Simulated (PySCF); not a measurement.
TDDFT excited states: C4H6F2O2

C4H6F2O2.
SMILES: `C[C@@]1(OC(F)F)CO1`

The calculation used PySCF 2.14.0, density-fitted response routines, TDDFT CAM-B3LYP/def2-SVPD, vertical, gas phase, core orbitals frozen in the response. The structure is a single PBE0-D3(BJ)/def2-SVP conformer in the gas phase; no vibrational or solvent corrections. Torsions of this conformer, `[CH3:1][C@@:2]1([O:3][CH:4]([F:5])[F:6])[CH2:7][O:8]1`: C1–C2–O3–C4 -82°, C2–O3–C4–F5 -161°.

Question: List the vertical singlet excitations with oscillator strengths and describe the spectrum.

Answer: 

```csv
state,E (eV),E (hartree),f,"main configurations (H = HOMO, L = LUMO)"
S1,8.34,0.3065,0.0068,"H→L+1 (38%), H→L (20%), H→L+3 (18%)"
S2,8.56,0.3146,0.0063,"H→L (69%), H→L+1 (18%)"
S3,8.84,0.3250,0.025,H-1→L (91%)
S4,9.02,0.3315,0.046,"H-1→L+1 (65%), H-1→L+3 (12%)"
S5,9.29,0.3414,0.021,"H→L+2 (44%), H→L+6 (20%), H→L+1 (16%)"
S6,9.43,0.3465,0.030,"H→L+3 (26%), H→L+2 (24%), H→L+6 (12%)"
```

The lowest singlet comes at 149 nm (805 kJ/mol) in the vacuum ultraviolet; it is weak; its leading configuration is HOMO→LUMO+1 (38%). The strongest level in the table is S4 at 9.02 eV (137 nm, f = 0.046). Löwdin shares by element: HOMO oxygen 67%, carbon 18% or more (atoms not listed hold the other 15%); LUMO carbon 37% or more, hydrogen 20% or more (atoms not listed hold the other 43%). Weighted by f, the mean energy of these states is 9.06 eV. The oscillator strengths of these states sum to 0.135; summed over the whole spectrum of an exact calculation they would give the number of electrons, 64 (Thomas–Reiche–Kuhn). Of the 6 states listed, 4 reach f = 0.01 and none stays under 0.0005. Only the lowest 6 singlets were computed, as vertical energies without vibronic structure.

Run time: the TDDFT CAM-B3LYP/def2-SVPD run behind this (14 atoms in its input) took 49 s (wall time) on one thread (processor not recorded).
